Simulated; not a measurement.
Ts, configuration [Rn] 5f14 6d10 7s2 7p5 (a chosen configuration; the ground configuration is not known).

Method: scalar-relativistic Kohn-Sham, RPBE, spin-polarised, spherical densities, finite nucleus; open shells are filled with parallel spins first (spin-orbit coupling, left out, can overturn this in heavy ions); Fermi nuclear charge, rms radius 6.13 fm (estimated from 0.836 A^(1/3) + 0.57 fm); computed with a radial shooting solver on a logarithmic mesh with Libxc functionals.

Energy parts (eV):
part                       energy
total                 -1439216.68
kinetic                1989226.27
electron-nucleus      -3910653.69
Hartree                 502486.92
exchange-correlation    -20276.18

Orbitals (lengths in bohr, moments of r in powers of bohr; r(max) is where P^2 peaks):
| orbital | occ. | eigenvalue (eV) | r(max) | <r> |
|---|---|---|---|---|
| 1s up | 1 | -217282.5 | 0.004617 | 0.008966 |
| 1s down | 1 | -217282.5 | 0.004617 | 0.008966 |
| 2s up | 1 | -45276.33 | 0.03127 | 0.03774 |
| 2s down | 1 | -45276.32 | 0.03127 | 0.03774 |
| 2p up | 3 | -32820.96 | 0.02996 | 0.03921 |
| 2p down | 3 | -32820.96 | 0.02996 | 0.03921 |
| 3s up | 1 | -12278.57 | 0.09150 | 0.09922 |
| 3s down | 1 | -12278.56 | 0.09150 | 0.09922 |
| 3p up | 3 | -8977.437 | 0.1018 | 0.1105 |
| 3p down | 3 | -8977.430 | 0.1018 | 0.1105 |
| 3d up | 5 | -7161.830 | 0.08482 | 0.1026 |
| 3d down | 5 | -7161.824 | 0.08482 | 0.1026 |
| 4s up | 1 | -3598.602 | 0.2033 | 0.2115 |
| 4s down | 1 | -3598.594 | 0.2033 | 0.2115 |
| 4p up | 3 | -2532.930 | 0.2319 | 0.2416 |
| 4p down | 3 | -2532.921 | 0.2319 | 0.2416 |
| 4d up | 5 | -1843.740 | 0.2351 | 0.2499 |
| 4d down | 5 | -1843.731 | 0.2351 | 0.2499 |
| 4f up | 7 | -1228.628 | 0.1973 | 0.2361 |
| 4f down | 7 | -1228.620 | 0.1973 | 0.2361 |
| 5s up | 1 | -984.9784 | 0.4031 | 0.4142 |
| 5s down | 1 | -984.9622 | 0.4031 | 0.4142 |
| 5p up | 3 | -626.2731 | 0.4684 | 0.4853 |
| 5p down | 3 | -626.2588 | 0.4684 | 0.4853 |
| 5d up | 5 | -370.6676 | 0.5136 | 0.5439 |
| 5d down | 5 | -370.6498 | 0.5136 | 0.5439 |
| 6s up | 1 | -206.0024 | 0.7831 | 0.8216 |
| 6s down | 1 | -205.9615 | 0.7831 | 0.8216 |
| 5f up | 7 | -140.1529 | 0.5553 | 0.6251 |
| 5f down | 7 | -140.1286 | 0.5553 | 0.6251 |
| 6p up | 3 | -103.0389 | 0.9540 | 1.025 |
| 6p down | 3 | -103.0092 | 0.9541 | 1.024 |
| 6d up | 5 | -31.1904 | 1.180 | 1.351 |
| 6d down | 5 | -31.0852 | 1.179 | 1.347 |
| 7s up | 1 | -24.6896 | 1.676 | 1.874 |
| 7s down | 1 | -24.3146 | 1.670 | 1.865 |
| 7p up | 3 | -6.3660 | 2.376 | 2.843 |
| 7p down | 2 | -5.7831 | 2.369 | 2.870 |

The highest occupied level is 7p down at -5.783 eV. The electron density at the nucleus is 6.525e+07 e/bohr^3 (large components only). Spin moment in Bohr magnetons: 1.

The calculation behind this needed 0.42 s on one thread (processor not recorded).
